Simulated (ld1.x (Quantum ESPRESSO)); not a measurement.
berkelium (Bk): variants of one TM semilocal potential

Base potential:

Bk, norm-conserving Troullier–Martins (semilocal form), made with ld1.x (Quantum ESPRESSO) 7.5 (BP86, scalar-relativistic). Core [Xe] 4f14 5d10 5f8, reference 6s2 6p6 6d1 7s2 7p0. Waves: 6s (bound): rc 1.55 bohr; 6d (bound): rc 2.20 bohr; 6p (bound): rc 2.70 bohr. Local part: the p channel. Core correction: none.

Occupied shells without a wave of their own: 7s. They enter only through the test configuration that unscreens the potential.

All-electron outer shells of the reference configuration (BP86, scalar-relativistic, ld1.x):

| shell | level (eV) | outermost node (bohr) | outermost maximum (bohr) |
| --- | --- | --- | --- |
| 5d | -126.47 | 0.39 | 0.71 |
| 6s | -58.19 | 0.70 | 1.21 |
| 6p | -26.64 | 0.80 | 1.46 |
| 5f | -7.66 | 0.39 | 0.89 |
| 7s | -4.76 | 1.57 | 3.20 |
| 6d | -2.04 | 0.96 | 2.23 |
| 7p | -1.18 | 2.03 | 4.71 |

Cutoffs, loose and tight: the cutoffs (Ry, on a coarse ladder) from which the occupation-weighted sum of valence levels, in a spherical-Bessel basis at the reference potential, stays within 10 and 1 mRy of its value at 400 Ry. They do not see the model core or the augmentation charge, which bear on the density cutoff. Test errors are all-electron minus pseudo excitation energies from the reference, over the configurations 6s2 6p6 6d1 7s1 7p0; 6s2 6p6 6d1 7s0 7p0; 6s2 6p6 6d0 7s0 7p0; 6s2 6p6 6d0 7s2 7p1; 6s2 6p6 6d0 7s2 7p0; 6s2 6p6 6d1 7s0 7p2; 6s2 6p5 6d1 7s2 7p0. A dash means not determined; rows that change the core or the reference have their own tests. The largest error is taken over the tests solved by every variant that gives reliable tests at all: 6s2 6p5 6d1 7s2 7p0; 6s2 6p6 6d0 7s0 7p0; 6s2 6p6 6d0 7s2 7p0; 6s2 6p6 6d1 7s0 7p0; 6s2 6p6 6d1 7s1 7p0.

A semilocal file is local in each channel, so a ghost entry of none says nothing of the separable form that plane-wave codes build from it.

```tsv
change	outcome	cutoff, loose	cutoff, tight	bound ghosts	largest test error (meV)
base	generated	60 Ry	110 Ry	none	-723
all radii scaled by about 0.75 (s 1.16, p 2.04, d 1.66 bohr)	generated	110 Ry	200 Ry	none	-640
all radii scaled by about 1.07 (s 1.66, p 2.88, d 2.36 bohr)	generated, misses its reference levels by 0.23 eV	55 Ry	100 Ry	none	-1083
all radii scaled by about 1.15 (s 1.78, p 3.10, d 2.52 bohr)	generated, misses its reference levels by 0.45 eV	50 Ry	90 Ry	none	-2041
all radii scaled by about 1.21 (s 1.86, p 3.26, d 2.66 bohr)	generated, misses its reference levels by 0.69 eV	45 Ry	70 Ry	none	-3082
all radii scaled by about 1.29 (s 2.00, p 3.48, d 2.84 bohr)	generated, misses its reference levels by 1.25 eV	40 Ry	50 Ry	none	-5485
all radii scaled by about 1.40 (s 2.16, p 3.78, d 3.08 bohr)	generated, misses its reference levels by 1.76 eV	30 Ry	45 Ry	none	-7311
```

Reading the sweep of the scale of all radii (base = 1) (base included, trends over the rows without a ghost): The loose cutoff falls from 110 Ry at 0.75 to 30 Ry at 1.4. A larger radius leaves more room for a smooth pseudo-wave, so fewer plane waves are needed; a smaller one forces it to follow the all-electron wave where it bends sharply.

Time and hardware: 7 timed runs behind this needed 4 to 5.3 s of wall time each (median 4.2 s), on one thread (processor not recorded).
